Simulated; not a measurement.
The numbers below are computed, except where a source is named.
Q: Coulomb parameter of the 5f shell of the nobelium ion No2+ in the model configuration [Rn] 5f12 7p2, as a second difference U = [E(n + 0.25) + E(n - 0.25) - 2 E(n)] / (0.25)^2 with all orbitals relaxed. "Bare": the charge of the atom changes with n. "Screened": the 7p shell takes up the change at fixed total charge, which measures U(5f,5f) + U(7p,7p) - 2 U(5f,7p). Code: a radial shooting solver on a logarithmic mesh with Libxc functionals. Model: scalar-relativistic Kohn-Sham, PBEsol, spin-unpolarised, spherical densities, finite nucleus; Fermi nuclear charge, rms radius 5.9 fm (estimated from 0.836 A^(1/3) + 0.57 fm). Estimate both.

A: U(bare) = 16.071 eV, U(screened by 7p) = 7.112 eV, against the Slater integral F0(5f,5f) = 25.287 eV with frozen orbitals.

Time and hardware: 5 timed runs behind this took 0.19 to 0.2 s of wall time each (median 0.19 s), on one thread (processor not recorded).
